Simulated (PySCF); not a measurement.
# NMR parameters of (HCd-mu-OMe)2

(HCd-mu-OMe)2, C2H8Cd2O2, point group C1.

Geometry:
```
atom   x (Å)   y (Å)   z (Å)
 Cd1   0.400  -0.455   1.581
  H2   0.834  -0.925   3.121
  O3  -1.261  -0.365   0.214
  C4  -2.579  -0.749   0.461
 Cd5  -0.410   0.476  -1.581
  H6  -0.833   0.914  -3.132
  O7   1.241   0.425  -0.203
  C8   2.578   0.734  -0.448
  H9  -3.235  -0.536  -0.404
 H10  -2.667  -1.834   0.668
 H11  -3.014  -0.217   1.329
 H12   3.195  -0.168  -0.633
 H13   3.040   1.271   0.403
 H14   2.692   1.387  -1.334
```

GIAO calculations in PySCF on the PBE0-D3(BJ)/def2-SVP structure: isolated species, scalar relativity only through the core potential, equivalent atoms averaged; basis pcSseg-1 (def2-TZVP on Cd).

Q: Give the isotropic shieldings (ppm) with PBE0, wB97X-D.

A: 
| atoms | environment | PBE0 | wB97X-D |
| --- | --- | --- | --- |
| O3/O7 | oxygen bonded to C, 2 Cd | 321.4 | 329.7 |
| C4/C8 | carbon bonded to O, 3 H | 124.1 | 124.4 |
| H2/H6 | hydrogen on a Cd bonded to 2 O | 26.90 | 27.12 |
| H9/H10/H11/H12/H13/H14 | hydrogen on a carbon bonded to O | 27.27 | 27.45 |
| HOMO–LUMO gap (eV) | – | 6.84 | 10.47 |

Q: And the chemical shifts, against references computed in the same way?

A: 
```tsv
atoms	nucleus, reference	PBE0	wB97X-D
O3/O7	$^{17}$O, H2O	13.2	3.5
C4/C8	$^{13}$C, TMS	60.3	60.1
H2/H6	$^{1}$H, TMS	4.37	4.26
H9/H10/H11/H12/H13/H14	$^{1}$H, TMS	3.99	3.93
```

Q: Which part of the shielding of O3/O7 depends on the functional?

A: Diamagnetic: PBE0 398, wB97X-D 399 ppm; paramagnetic: PBE0 -77, wB97X-D -69 ppm. The diamagnetic part, set mainly by inner electrons, hardly moves; the paramagnetic part goes with low-lying magnetically allowed excitations and carries the spread.

Cd is described by an effective core potential, so it has no shielding of its own here; spin–orbit effects on the atoms bonded to it, which can be large, are absent, and the values of these neighbours are rough. Experimental scales use liquid or dissolved standards, which lie at an offset from isolated H2O (liquid H2O: subtract about 36 ppm).

Wall time of the runs with 14 atoms in the input: wB97X-D/pcSseg-1 Cd:def2-TZVP NMR shielding, 36 s; PBE0/pcSseg-1 Cd:def2-TZVP NMR shielding, 43 s. They ran on one thread of Arm Neoverse V1. The times give a sense of scale, and aren't a controlled comparison. The hosts were shared with other jobs.
